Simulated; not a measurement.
Cu(IH)(SH) (C₃H₅CuN₂S). Total charge 0; singlet. Geometry r2SCAN-D4/def2-SVP; atoms count from 1.

Cartesian coordinates in Å:
```
Cu 1.055 -1.662 -0.817
C 0.068 -0.228 -0.151
N -1.213 0.134 -0.452
C -1.632 1.259 0.234
C -0.579 1.637 1.013
N 0.428 0.723 0.759
H -1.776 -0.385 -1.116
H -2.623 1.690 0.118
H -0.469 2.463 1.711
H 1.345 0.736 1.190
S 2.147 -3.326 -1.612
H 3.250 -3.041 -0.877
```

(1) Estimate the Mulliken populations from the PBE0/def2-TZVP orbitals of the program.

(2) And the Mayer bond orders between heavy atoms (over 0.3)?

## Answers

(1) 
| atom | charge (e) | d electrons |
| --- | --- | --- |
| Cu1 | 0.00 | 9.81 |
| C2 | 0.03 | – |
| N3 | -0.19 | – |
| C4 | -0.09 | – |
| C5 | -0.09 | – |
| N6 | -0.19 | – |
| H7 | 0.26 | – |
| H8 | 0.17 | – |
| H9 | 0.17 | – |
| H10 | 0.26 | – |
| S11 | -0.48 | – |
| H12 | 0.14 | – |
Mulliken values depend strongly on the basis.

(2) Cu1–C2 0.83 (1.86 Å); Cu1–S11 1.05 (2.14 Å); C2–N3 1.28 (1.37 Å); C2–N6 1.28 (1.37 Å); N3–C4 1.15 (1.38 Å); C4–C5 1.71 (1.36 Å); C5–N6 1.15 (1.38 Å).
